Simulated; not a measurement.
Db VII, configuration [Rn] 5f13. Calculated with a radial shooting solver on a logarithmic mesh with Libxc functionals: scalar-relativistic Kohn-Sham, LDA (Slater exchange, Perdew-Wang correlation), spin-polarised, spherical densities, finite nucleus; open shells are filled with parallel spins first (spin-orbit coupling, left out, can overturn this in heavy ions); Fermi nuclear charge, rms radius 5.96 fm (estimated from 0.836 A^(1/3) + 0.57 fm). Some entries of the table are withheld. Estimate them.

orbital,occ.,eigenvalue (eV),r(max) (bohr)
1s down,1,-161589.5,0.006220
1s up,1,-161589.5,0.006220
2s up,1,-31953.98,0.03883
2s down,1,-31953.96,0.03883
2p up,3,-25074.70,0.03477
2p down,3,-25074.69,0.03477
3s up,1,-8455.367,0.1112
3s down,1,-8455.173,0.1112
3p up,3,-6599.799,0.1176
3p down,3,-6599.591,0.1176
3d up,5,-5310.695,0.09688
3d down,5,-5310.523,0.09688
4s up,1,-2373.159,0.2464
4s down,1,-2373.015,0.2464
4p up,3,-1770.607,0.2704
4p down,3,-1770.474,0.2704
4d up,5,-1279.652,0.2729
4d down,5,-1279.504,0.2729
4f up,7,-799.2406,0.2314
4f down,7,-799.0385,0.2314
5s up,1,-627.4082,0.4958
5s down,1,-626.8605,0.4957
5p up,3,-430.1346,0.5601
5p down,3,-429.4794,0.5599
5d up,5,-257.0202,0.6202
5d down,5,-256.3162,0.6201
6s up,1,-156.8011,1.013
6s down,1,-156.2780,1.014
6p up,3,-106.7937,1.220
6p down,3,-106.4339,1.221
5f up,7,(1),0.7171
5f down,6,(2),0.7170
6d up,0,-64.5515,1.566
6d down,0,-64.3652,1.569
7s up,0,(3),2.149
7s down,0,(4),2.152

Answer. 
(1) 5f up eigenvalue (eV): -97.9635
(2) 5f down eigenvalue (eV): -97.3018
(3) 7s up eigenvalue (eV): -59.7071
(4) 7s down eigenvalue (eV): -59.6084

The run behind this needed 0.38 s (wall time) on one thread (processor not recorded).
